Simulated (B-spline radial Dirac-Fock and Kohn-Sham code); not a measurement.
## Bh: scattering cross sections and density moments

System: the Bh atom in the configuration [Rn] 5f14 6d6 7s1 (not the ground configuration).

Method: relativistic Hartree-Fock (Dirac-Fock) wave functions, averaged over the configuration. Computed with an atomic code on a B-spline grid.

* Sum of ⟨r⟩: 60.42 bohr
* Sum of ⟨r²⟩: 83.57 bohr²
* Sum of ⟨1/r⟩: 1057.3 per bohr
* Langevin diamagnetic susceptibility: -66.2 × 10⁻⁶ cm³/mol
* Lamb shielding (α²/3)Σ⟨1/r⟩: 18770 ppm

Coherent scattering is the Thomson cross section weighted by f₀², without anomalous dispersion; incoherent scattering is Klein-Nishina weighted by S. The Lamb formula is the non-relativistic shielding expression. Electron correlation is left out.

```csv
hν (keV),coherent (b),incoherent (b),incoherent per electron (b)
5,4940,10.49,0.0981
8.0478,3635,15.76,0.147
17.4793,1778,26.76,0.250
20,1532,28.84,0.270
50,448.4,40.09,0.375
100,150.5,42.75,0.400
500,8.869,29.86,0.279
1000,2.405,22.26,0.208
```

Incoherent scattering overtakes coherent scattering between 100 and 500 keV.
